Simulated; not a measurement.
Results of a calculation; reference values are marked as such.
Ionisation ladder of einsteinium, from Es66+ to Es87+. Each ion is in the ground configuration listed by NIST, and IE = E(next ion) - E(this ion). Code: a radial shooting solver on a logarithmic mesh with Libxc functionals. Model: scalar-relativistic Kohn-Sham, exchange-only LDA, spin-polarised, spherical densities, point nucleus; open shells are filled with parallel spins first (spin-orbit coupling, left out, can overturn this in heavy ions).

species	configuration	E (hartree)	IE, Delta-SCF (eV)	-e(HOMO) (eV)	HOMO	IE, NIST (eV)	kind	error (eV)
Es66+	[Ar] 3d10 4s2 4p3	-29946.9359	4838.0	4800.2	4p up	4700	theory	+138.0
Es67+	[Ar] 3d10 4s2 4p2	-29769.1412	4920.9	4883.3	4p up	5260	theory	-339.1
Es68+	[Ar] 3d10 4s2 4p1	-29588.3001	5002.7	4965.7	4p up	5350	theory	-347.3
Es69+	[Ar] 3d10 4s2	-29404.4559	5627.6	5590.2	4s	5600	theory	+27.6
Es70+	[Ar] 3d10 4s1	-29197.6443	5723.0	5685.2	4s up	5690	theory	+33.0
Es71+	[Ar] 3d10	-28987.3296	9069.5	8983.1	3d	8960	theory	+109.5
Es72+	[Ar] 3d9	-28654.0328	9255.7	9168.9	3d down	9140	theory	+115.7
Es73+	[Ar] 3d8	-28313.8928	9442.7	9355.5	3d down	9330	theory	+112.7
Es74+	[Ar] 3d7	-27966.8783	9630.5	9543.0	3d down	9530	theory	+100.5
Es75+	[Ar] 3d6	-27612.9651	9818.6	9730.9	3d down	9720	theory	+98.6
Es76+	[Ar] 3d5	-27252.1392	10060.5	9969.8	3d up	9910	theory	+150.5
Es77+	[Ar] 3d4	-26882.4237	10255.0	10163.8	3d up	10400	theory	-145.0
Es78+	[Ar] 3d3	-26505.5612	10450.3	10358.7	3d up	10590	theory	-139.7
Es79+	[Ar] 3d2	-26121.5212	10646.2	10554.4	3d up	10810	theory	-163.8
Es80+	[Ar] 3d1	-25730.2806	10842.5	10750.5	3d up	11010	theory	-167.5
Es81+	[Ar]	-25331.8267	11948.2	11870.0	3p	11570	theory	+378.2
Es82+	[Ne] 3s2 3p5	-24892.7396	12122.8	12045.0	3p down	11740	theory	+382.8
Es83+	[Ne] 3s2 3p4	-24447.2333	12294.6	12218.2	3p down	11930	theory	+364.6
Es84+	[Ne] 3s2 3p3	-23995.4159	12518.9	12437.8	3p up	12110	theory	+408.9
Es85+	[Ne] 3s2 3p2	-23535.3533	12696.8	12615.9	3p up	13810	theory	-1113.2
Es86+	[Ne] 3s2 3p1	-23068.7558	12871.6	12792.1	3p up	14030	theory	-1158.4
Es87+	[Ne] 3s2	-22595.7319	14526.8	14451.9	3s	14460	theory	+66.8

Reference values: NIST Atomic Spectra Database (exp. = measured, semi-emp. = semi-empirical, theory = theoretical value adopted there). The ionisation energy per charge of the ion left behind rises most, in proportion, at Es71+ ([Ar] 3d10), from 80.605 to 125.96 eV. Open shells are spherical and high-spin; term and fine-structure splittings are not resolved. Spin-orbit splitting is averaged out at the scalar-relativistic level.

Time and hardware: 23 timed runs behind this took 0.12 to 0.21 s of wall time each (median 0.15 s), on one thread (processor not recorded).
